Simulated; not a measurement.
Question: Species: the mendelevium ion Md+. Configuration: [Rn] 5f12 6d1 7s1 (not the ground configuration). Method: Dirac Kohn-Sham, BLYP, spin-unpolarised, spherical densities, point nucleus; open shells fill j = l - 1/2 first; computed with a radial shooting solver on a logarithmic mesh with Libxc functionals. Some entries of the table are withheld. Estimate them.

| orbital | occ. | eigenvalue (eV) | r(max) (bohr) | <r^2> (bohr^2) |
|---|---|---|---|---|
| 1s1/2 | 2 | (1) | 0.006739 | 0.0001977 |
| 2s1/2 | 2 | -28344.01 | 0.04172 | 0.002867 |
| 2p1/2 | 2 | -27391.38 | 0.02889 | 0.001932 |
| 2p3/2 | 4 | -21219.88 | 0.03909 | 0.003089 |
| 3s1/2 | 2 | -7365.783 | 0.1186 | 0.01867 |
| 3p1/2 | 2 | -6936.697 | 0.1091 | 0.01662 |
| 3p3/2 | 4 | -5479.908 | 0.1292 | 0.02264 |
| 3d3/2 | 4 | -4834.217 | 0.09855 | 0.01678 |
| 3d5/2 | 6 | -4557.222 | 0.1037 | 0.01835 |
| 4s1/2 | 2 | -1980.765 | 0.2629 | 0.08502 |
| 4p1/2 | 2 | -1783.069 | 0.2582 | (2) |
| 4p3/2 | 4 | -1385.791 | 0.2959 | (3) |
| 4d3/2 | 4 | -1082.277 | 0.2824 | 0.1063 |
| 4d5/2 | 6 | -1012.350 | 0.2927 | 0.1140 |
| 4f5/2 | 6 | -612.3428 | 0.2437 | 0.1025 |
| 4f7/2 | 8 | -592.8015 | 0.2481 | 0.1060 |
| 5s1/2 | 2 | -465.0735 | 0.5336 | 0.3455 |
| 5p1/2 | 2 | -383.3477 | 0.5443 | 0.3679 |
| 5p3/2 | 4 | -279.3665 | 0.6190 | 0.4805 |
| 5d3/2 | 4 | -161.8997 | 0.6535 | 0.5773 |
| 5d5/2 | 6 | -146.5858 | 0.6766 | 0.6232 |
| 6s1/2 | 2 | -72.2877 | 1.114 | 1.664 |
| 6p1/2 | 2 | -47.7291 | 1.204 | 2.072 |
| 6p3/2 | 4 | -31.4425 | 1.423 | 3.025 |
| 5f5/2 | 6 | -17.5771 | 0.7931 | 1.305 |
| 5f7/2 | 6 | -15.3327 | 0.8100 | 1.410 |
| 7s1/2 | 1 | -10.5763 | 2.886 | 12.41 |
| 6d3/2 | 1 | -7.8380 | 2.014 | 8.520 |
| 6d5/2 | 0 | -7.0711 | 2.162 | 9.858 |

Answer: 
(1) 1s1/2 eigenvalue (eV): -146265.1
(2) 4p1/2 <r^2> (bohr^2): 0.08389
(3) 4p3/2 <r^2> (bohr^2): 0.1094

The calculation behind this took 0.26 s of wall time on one thread of Arm Neoverse V1. The host was shared with other jobs, which can slow a run.
